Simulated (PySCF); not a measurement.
**Radial density of Po⁻ (polonium, charge -1)**

TPSS, [Xe] 4f14 5d10 6s2 6p5, 2P determinant. All numbers are calculated (PySCF 2.14, the spin-free X2C one-electron Hamiltonian (Gaussian nucleus), in aug-cc-pwCVTZ-DK3).

```tsv
r (bohr)	4πr²ρ (e/bohr)	4πr²(ρα − ρβ)
0.0147	110.1	0.0034
0.0247	110.1	0.0079
0.0416	156.7	0.0067
0.0699	134.1	-0.0020
0.118	145.8	0.0140
0.198	101.9	-0.0007
0.333	103.0	0.0250
0.560	44.32	0.0300
0.942	24.23	0.0110
1.58	7.403	0.1975
2.66	2.710	0.4146
4.48	0.6010	0.1000
7.54	0.04879	0.0030
12.7	0.0004491	0.0000
```

Densities and radii are taken from the X2C orbitals without a picture-change correction, which distorts them close to the nucleus.

Spin-orbit coupling, absent here, splits the open shell strongly. At TPSS the highest occupied level has a positive energy, so only the finite basis holds that electron; in a semilocal or global hybrid functional this comes from self-interaction and does not mean that the real anion is unbound.

Where is the radial spin density 4πr²(ρα − ρβ) most negative, and why is it negative at all?

Around r = 0.0699 bohr, down to -0.0020 e/bohr: exchange with the open shell polarises the paired shells in an unrestricted calculation.
